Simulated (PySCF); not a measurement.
Compound: C5H2ClNP2.
Bonds: N1–C2 (triple), C2–C3, C3–C4 (aromatic), C4–P5 (aromatic), P5–C6 (aromatic), C6–Cl7, C6–C8 (aromatic), C8–P9 (aromatic), C3–P9 (aromatic). Hydrogens: H10 on C4; H11 on C8.

Computed with PySCF at PBE0/pcSseg-1 and CAM-B3LYP/def2-SVPD, non-relativistic, on one gas-phase PBE0-D3(BJ)/def2-SVP geometry that isn't relaxed in the solvent. The solvent is an IEF-PCM continuum (cavity from Bondi-type radii × 1.2). Specific hydrogen bonds and non-electrostatic terms are outside this model.

Gas phase at PBE0/pcSseg-1: HOMO -7.78 eV, LUMO -3.40 eV, dipole 3.06 D.

Question: What does the continuum do to the energy, the frontier levels and the dipole at PBE0/pcSseg-1 in chloroform and dimethylsulfoxide?

Answer: 
```
          solvent      ε  E(solvent) − E(gas) (kcal/mol)  polarisation term (kcal/mol)  distortion of the solute (kcal/mol)  HOMO (eV)  LUMO (eV)  dipole (D)
       chloroform  4.711                           -4.40                         -5.09                                 0.69      -7.54      -3.14        3.78
dimethylsulfoxide  46.83                           -6.13                         -7.47                                 1.34      -7.46      -3.06        4.04
```

The polarisation term is half the interaction of the solute with the surface charges that it induces; the rest is the cost of distorting the solute's density. The sum is the electrostatic part of solvation alone. From chloroform to dimethylsulfoxide the lowering changes by a factor 1.39, Onsager's factor (ε − 1)/(2ε + 1) by 1.36 and ε itself by 9.9.

Question: Which radius a makes the point-dipole formula ΔE = −[(ε − 1)/(2ε + 1)]·μ²/a³ give the value in dimethylsulfoxide, with the gas-phase dipole?

Answer: μ = 1.204 au and |ΔE| = 0.00977 Eh give a = 2.20 Å; the farthest nucleus lies 3.78 Å from the centroid of the nuclei, so such a sphere wouldn't even hold the nuclei. The formula assumes a rigid point dipole at the centre of a sphere.

Question: Which IAO charges (PBE0/pcSseg-1) respond most in chloroform (means over atoms taken as equivalent)?

Answer: 
```json
{"atoms": "N1", "environment": "nitrile nitrogen", "gas (e)": "-0.223", "solvent (e)": "-0.275", "change": "-0.052"}
{"atoms": "C2", "environment": "nitrile carbon", "gas (e)": "+0.132", "solvent (e)": "+0.157", "change": "+0.025"}
{"atoms": "H11", "environment": "aromatic hydrogen", "gas (e)": "+0.185", "solvent (e)": "+0.197", "change": "+0.012"}
{"atoms": "H10", "environment": "aromatic hydrogen", "gas (e)": "+0.185", "solvent (e)": "+0.196", "change": "+0.011"}
{"atoms": "P9", "environment": "phosphorus bonded to 2 C", "gas (e)": "+0.466", "solvent (e)": "+0.473", "change": "+0.007"}
{"atoms": "C3", "environment": "substituted aromatic carbon", "gas (e)": "-0.250", "solvent (e)": "-0.258", "change": "-0.008"}
{"atoms": "Cl7", "environment": "aryl chlorine", "gas (e)": "0.000", "solvent (e)": "-0.006", "change": "-0.006"}
{"atoms": "C4", "environment": "aromatic CH carbon", "gas (e)": "-0.343", "solvent (e)": "-0.338", "change": "+0.005"}
{"atoms": "C8", "environment": "aromatic CH carbon", "gas (e)": "-0.378", "solvent (e)": "-0.374", "change": "+0.004"}
{"atoms": "C6", "environment": "aromatic C–Cl carbon", "gas (e)": "-0.204", "solvent (e)": "-0.203", "change": "+0.001"}
{"atoms": "P5", "environment": "phosphorus bonded to 2 C", "gas (e)": "+0.430", "solvent (e)": "+0.431", "change": "+0.001"}
```

Question: Which Mayer bond orders change most in chloroform?

Answer: 
```json
{"bond": "N1–C2", "length (Å)": "1.160", "gas": "3.000", "solvent": "3.012", "change": "+0.012"}
{"bond": "C6–Cl7", "length (Å)": "1.739", "gas": "1.071", "solvent": "1.060", "change": "-0.011"}
{"bond": "P9–C3", "length (Å)": "1.756", "gas": "1.236", "solvent": "1.225", "change": "-0.011"}
{"bond": "C2–C3", "length (Å)": "1.433", "gas": "1.049", "solvent": "1.057", "change": "+0.008"}
{"bond": "P5–C6", "length (Å)": "1.758", "gas": "1.184", "solvent": "1.177", "change": "-0.007"}
{"bond": "C3–C4", "length (Å)": "1.398", "gas": "1.401", "solvent": "1.397", "change": "-0.004"}
{"bond": "C8–P9", "length (Å)": "1.734", "gas": "1.306", "solvent": "1.310", "change": "+0.004"}
{"bond": "C8–H11", "length (Å)": "1.097", "gas": "0.926", "solvent": "0.922", "change": "-0.004"}
```

Gas phase at CAM-B3LYP/def2-SVPD: HOMO -8.76 eV, LUMO -2.35 eV, dipole 3.18 D.

Question: What does the continuum do to the energy, the frontier levels and the dipole at CAM-B3LYP/def2-SVPD in chloroform?

Answer: 
| solvent | ε | E(solvent) − E(gas) (kcal/mol) | polarisation term (kcal/mol) | distortion of the solute (kcal/mol) | HOMO (eV) | LUMO (eV) | dipole (D) |
| --- | --- | --- | --- | --- | --- | --- | --- |
| chloroform | 4.711 | -4.70 | -5.48 | 0.78 | -8.50 | -2.08 | 3.91 |

Question: How does the static polarisability (CAM-B3LYP/def2-SVPD, frozen core, with the continuum's full static response) change?

Answer: 
| medium | isotropic (au) | principal values (au) | ⟨r²⟩ of the electrons (bohr²) |
| --- | --- | --- | --- |
| gas | 129.7 | 72.0, 129.5, 187.6 | 2027.8 |
| chloroform | 173.8 | 92.3, 179.8, 249.4 | 2031.1 |

The isotropic value in chloroform is 1.34 times the gas-phase one; no cavity-field correction is applied. ⟨r²⟩ is taken about the centre of nuclear charge.

Wall-clock times with 11 atoms in the input: PBE0/pcSseg-1 NMR shielding (3 runs), 16 to 20 s each; TDDFT CAM-B3LYP/def2-SVPD (2 runs), 24 s to 2.2 min each. They ran on one thread of AMD EPYC 9R14. Each time covers all that its run computed. The hosts were shared with other jobs.
